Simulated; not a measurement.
Species: C3H6O3Sn (charge +1, doublet). 
Geometry from a B3LYP-D3(BJ)/def2-TZVP optimisation:
```
Sn
O 1 1.9327
H 2 0.9681 1 115.11
O 1 1.9328 2 117.16 3 -132.86
H 4 0.9681 1 115.65 2 -0.58
O 1 1.9329 2 115.25 3 9.04
H 6 0.9685 1 115.47 2 -146.43
C 1 2.3993 2 104.77 3 117.68
C 8 1.3746 1 102.12 2 25.63
C 9 1.2245 1 126.59 2 24.53
H 10 1.0683 2 114.22 3 79.02
H 8 1.0887 9 118.03 1 106.50
H 8 1.0890 12 116.69 9 -149.22
```
Charge +1, spin multiplicity 2.

Basis-set convergence of Hartree-Fock and MP2 correlation energies (hartree) with the program. Correlated levels leave the core frozen unless marked. UHF or UKS for open shells. No spin-orbit coupling. The frozen core is the preceding noble-gas configuration, with the filled d and f shells of earlier blocks. Past Kr the def2 sets carry scalar-relativistic core potentials.

The UHF reference is spin-contaminated (<S^2> 0.12 over the pure value in the largest basis). 

```tsv
basis	functions	E(HF)	E(corr, MP2)
def2-SVPD	209	-554.46312	-1.06167
def2-TZVPPD	389	[?]	[?]
```

**Question.** Some entries are withheld; supply them.

**Answer.** 
- def2-TZVPPD, E(HF): -554.88250
- def2-TZVPPD, E(corr, MP2): -1.27096
